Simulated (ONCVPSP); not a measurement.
Building the ONCV potential for Am (Z = 95) (PBEsol, scalar-relativistic).

```json
{"Element": "Am (Z = 95)", "Generator": "ONCVPSP 4.0.1", "Type": "optimised norm-conserving Vanderbilt (ONCV)", "Functional": "PBEsol", "Relativity": "scalar-relativistic", "Frozen core": "[Xe] 4f14 5d10 5f7", "Valence charge": "10", "Reference configuration": "6s2 6p6 7s2", "Partial waves": "6s+7s: rc 2.35 bohr, ncon 4, nbas 8, qcut 6.7 1/bohr, 2 projectors; 6p: rc 2.85 bohr, ncon 4, nbas 8, qcut 5 1/bohr, 2 projectors, debl 1.1 Ha; d scattering state at 0.2 Ha: rc 2.35 bohr, ncon 4, nbas 8, qcut 4.8 1/bohr, local", "Local potential": "the d channel", "Core correction": "Teter function, fcfact 3.25, rcfact 1.3"}
```

In the d channel the program set the typed energies aside and used 0.050 Ha.

Poles of the logarithmic derivatives, all-electron (AE) and pseudo (PS). s: poles at -1.7, 3.1 (AE) and -1.7, 3.0 (PS) Ha. p: poles at -0.7, 2.4 (AE) and -0.7, 2.3 (PS) Ha. d: poles at 1.2 (AE) and 1.2 (PS) Ha. Test radii: s 2.38, p 2.89, d 2.38 bohr.

* Cutoffs needed: 13 Ha and 15 Ha (the cutoffs (Ha) at which the residual kinetic energy of the hardest occupied pseudo-wave falls to 1 and 0.1 mHa per electron)
* Ghost test: no bound ghost flagged; GHOST(+) flagged for s at 398.4 eV
* Largest excitation error: -61 meV (all-electron minus pseudo) for 6s2 6p6 7s0, out of 4 test configurations
* rms error of d²Exc/dni dnj: 9.53 mHa without and 3.64 mHa with the model core

Cost: the ONCVPSP run behind this took 7 s on one thread (processor not recorded).
